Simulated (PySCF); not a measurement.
C2H6BFO. Atoms are numbered in the order given.

```xyz
11

B     -1.0400     0.9618    -0.1475
H     -2.1642     1.3198    -0.3803
F     -0.0155     1.7626    -0.4574
O     -0.8253    -0.2323     0.4218
C      0.4820    -0.7345     0.7127
C      1.0280    -1.5377    -0.4552
H      1.1593     0.0981     0.9633
H      0.3771    -1.3691     1.6061
H      1.1750    -0.8957    -1.3378
H      1.9996    -1.9843    -0.1910
H      0.3349    -2.3489    -0.7262
```

Geometry: B3LYP-D3(BJ)/def2-SVP. This is a generated structure with no PubChem entry under its InChIKey; it may be hypothetical. Other conformers were not sampled.

Method: PBE/def2-TZVP (PySCF).

Atomic charges (e):

```json
[
 {"atom": "B1", "meta-Löwdin": "0.38", "Mulliken": "0.26"},
 {"atom": "H2", "meta-Löwdin": "0.00", "Mulliken": "[?]"},
 {"atom": "F3", "meta-Löwdin": "-0.29", "Mulliken": "[?]"},
 {"atom": "O4", "meta-Löwdin": "-0.34", "Mulliken": "[?]"},
 {"atom": "C5", "meta-Löwdin": "0.00", "Mulliken": "[?]"},
 {"atom": "C6", "meta-Löwdin": "-0.35", "Mulliken": "-0.36"},
 {"atom": "H7", "meta-Löwdin": "0.11", "Mulliken": "0.10"},
 {"atom": "H8", "meta-Löwdin": "0.12", "Mulliken": "0.11"},
 {"atom": "H9", "meta-Löwdin": "0.12", "Mulliken": "0.13"},
 {"atom": "H10", "meta-Löwdin": "0.12", "Mulliken": "0.12"},
 {"atom": "H11", "meta-Löwdin": "0.12", "Mulliken": "0.12"}
]
```

What belongs in the gaps? (The exact figures need the calculation; the answer reports its results.)


- H2, Mulliken: -0.02
- F3, Mulliken: -0.23
- O4, Mulliken: -0.20
- C5, Mulliken: -0.04

Computed Mayer and Wiberg (Löwdin basis) orders of the bonds:
| bond | Mayer | Wiberg |
|---|---|---|
| B1–H2 | 0.96 | 0.92 |
| B1–F3 | 1.20 | 2.09 |
| B1–O4 | 1.41 | 1.99 |
| O4–C5 | 0.93 | 1.32 |
| C5–C6 | 1.03 | 1.33 |
| C5–H7 | 0.95 | 0.86 |
| C5–H8 | 0.95 | 0.87 |
| C6–H9 | 0.96 | 0.90 |
| C6–H10 | 0.96 | 0.90 |
| C6–H11 | 0.96 | 0.90 |
